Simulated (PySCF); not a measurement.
These 2 structures share the formula C6H13AlO. Computed with PBE0-D3(BJ)/def2-SVP geometry optimisation, gas phase in PySCF 2.14.0. One conformer each; no zero-point energy, no entropy. No frequencies were run at this level. Point groups hold within 0.08 Å.

Question: Rank from lowest to highest electronic energy at this level (kJ/mol).
A. `[CH3:1][CH2:2][O:3][AlH:4][CH:5]1[CH2:6][CH2:7][CH2:8]1` with C1–C2–O3–Al4 42°, C2–O3–Al4–C5 -175°, O3–Al4–C5–C6 43°, Al4–C5–C6–C7 96°, C5–C6–C7–C8 20°, C6–C7–C8–C5 -20°, Al4–C5–C8–C7 -96°
B. `[CH3:1][CH2:2][O:3][Al:4]1[CH2:5][CH2:6][CH2:7][CH2:8]1` with C1–C2–O3–Al4 -32°, C2–O3–Al4–C5 175°, O3–Al4–C5–C6 168°, Al4–C5–C6–C7 36°, C5–C6–C7–C8 -53°, C6–C7–C8–Al4 37°

Answer: B (0.0), A (109.7).

As drawn, the higher has a four-membered ring, which the lower lacks.

```
                 SMILES      E (Eh)  E rel (kJ/mol)  dipole (D)  point group       A, B, C (MHz)
CC[O][Al]1[CH2]CC[CH2]1  -553.39586             0.0        1.02           C1  3744, 887.1, 752.8
    CC[O][AlH][CH]1CCC1  -553.35407           109.7        0.33           C1  3879, 753.3, 734.2
```

Q: How do the relative energies change in single points at PBE0/pcSseg-1 (no added dispersion term) on the same geometries?

A: 
```tsv
SMILES	PBE0-D3(BJ)/def2-SVP (kJ/mol)	PBE0/pcSseg-1 (kJ/mol)	shift
CC[O][Al]1[CH2]CC[CH2]1	0.0	0.0	0.0
CC[O][AlH][CH]1CCC1	109.7	109.6	-0.1
```

Each column counts from its own lowest isomer. The order is unchanged; the largest shift is 0.1 kJ/mol.

Wall time of the runs with 21 atoms in the input: PBE0/pcSseg-1 NMR shielding (2 runs), 38 to 68 s each; PBE0-D3(BJ)/def2-SVP geometry optimisation (2 runs), 4.9 to 6.4 min each. They ran on one thread of Arm Neoverse N1 (where recorded). This isn't a like-for-like benchmark. Some hosts were shared, so the times are rough.
